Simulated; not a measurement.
Reactions of CH4BCl, SMILES `BCCl`.

Computed with an electronic-structure code on PBE0-D4/def2-TZVP structures; ΔE is electronic, products minus reactants. CBS: MP2 limit from def2 TZ/QZ plus the TZ coupled-cluster correction, frozen cores. This one scheme is used for every species. Functionals use def2-TZVPP. For Br, Ge outer-core shells are correlated without core-valence functions, which leaves a few kJ/mol of doubt a bond. Scalar relativity is left out up to krypton. One conformer a species, not always the lowest. Close contacts that the SMILES don't draw, and that count in the energies: Br···B 2.32 Å in `BCBr`.

| reaction | ωB97X-V (eV) | HF/CBS(def2) (eV) | CCSD/CBS(def2) (eV) | ωB97M-V (eV) |
| --- | --- | --- | --- | --- |
| `BCCl` + `C=CN[SiH3]` → `BN([SiH3])C=C` + `CCl` | -1.34 | -1.26 | -1.39 | -1.37 |
| `BCCl` + HBr → `BCBr` + HCl | -0.22 | -0.05 | -0.27 | -0.27 |
| `BCCl` + `CC(F)F` → `CC(F)(F)CCl` + BH₃ | 0.29 | 0.35 | 0.31 | 0.31 |
| `BCCl` + `N[SiH](F)F` → `BN[SiH](F)F` + `CCl` | -1.35 | -1.36 | -1.36 | -1.37 |
| `BCCl` + `C[O][AlH2]` → `[AlH2][O]CCCl` + BH₃ | 0.29 | 0.25 | 0.27 | 0.32 |
| `BCCl` + `C=CS` → `BSC=C` + `CCl` | -1.08 | -1.00 | -1.09 | -1.09 |
| `BCCl` + `[CH3][GeH]([NH2])[F]` → `B[NH][GeH]([CH3])[F]` + `CCl` | -1.42 | -1.42 | -1.43 | -1.43 |
| `BCCl` + acetic acid → `BOC(C)=O` + `CCl` | -1.09 | -1.19 | -1.12 | -1.09 |

Problem. Give the CCSD(T)/CBS values in the same order. (Estimate.)

Solution. The program gave: -1.42, -0.32, 0.29, -1.38, 0.27, -1.13, -1.45, -1.12 eV.

Largest T1 diagnostic: 0.015, for `BOC(C)=O`.

Wall times of runs on species here (2 to 13 atoms): PBE0-D4/def2-TZVPP single point (20 runs), 0.2 to 4.4 s each on 2 to 4 threads, plus one NVIDIA H100 GPU for one of the runs; PBE0-D4/def2-TZVP vibrational analysis (19 runs), 1.5 s to 4.8 min each on 2 to 4 threads, plus one NVIDIA H100 GPU for 2 of the runs. They ran on various AMD EPYC, Arm Neoverse and Intel Xeon processors (where recorded). Some hosts and some GPUs were shared, so the times are rough. The program was a development build.
